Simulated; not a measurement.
Species: Md3+. Configuration: [Rn] 5f12 (the NIST ground configuration).

All-electron calculation, Dirac Kohn-Sham, LDA (Slater exchange, Perdew-Wang correlation), spin-unpolarised, spherical densities, point nucleus; open shells fill j = l - 1/2 first. Program: a radial shooting solver on a logarithmic mesh with Libxc functionals.

Energy parts (eV):
total: -975225.04
kinetic: 1274613.49
electron-nucleus: -2590536.01
Hartree: 355777.39
exchange-correlation: -15079.90

Orbitals (lengths in bohr, moments of r in powers of bohr):
orbital	occ.	eigenvalue (eV)	<r^2>
1s1/2	2	-146167.4	0.0001979
2s1/2	2	-28341.99	0.002870
2p1/2	2	-27397.10	0.001934
2p3/2	4	-21233.47	0.003090
3s1/2	2	-7379.338	0.01869
3p1/2	2	-6952.615	0.01663
3p3/2	4	-5497.799	0.02266
3d3/2	4	-4852.915	0.01679
3d5/2	6	-4576.062	0.01836
4s1/2	2	-1997.746	0.08513
4p1/2	2	-1801.078	0.08396
4p3/2	4	-1404.088	0.1096
4d3/2	4	-1101.239	0.1064
4d5/2	6	-1031.338	0.1141
4f5/2	6	-631.8327	0.1025
4f7/2	8	-612.2927	0.1061
5s1/2	2	-484.2839	0.3453
5p1/2	2	-402.8004	0.3675
5p3/2	4	-298.3586	0.4808
5d3/2	4	-181.1236	0.5776
5d5/2	6	-165.7538	0.6238
5f5/2	6	-36.8695	1.261
5f7/2	6	-34.5969	1.347
6s1/2	2	-91.7491	1.653
6p1/2	2	-67.1069	2.033
6p3/2	4	-50.3415	2.875

The highest occupied level is 5f7/2 at -34.597 eV. For comparison, the ionisation energy in NIST's Atomic Spectra Database is 40.0 eV (semi-empirical). In exact Kohn-Sham theory the highest level is minus the ionisation energy, but local and semilocal functionals leave it too shallow, through self-interaction and a potential that decays too fast; potentials with the right tail come closer.

Beside tabulated values, note that spin-unpolarised runs miss the spin-polarisation part of the exchange energy of open shells.

Timing: the calculation behind this took 0.21 s of wall time on one thread (processor not recorded).
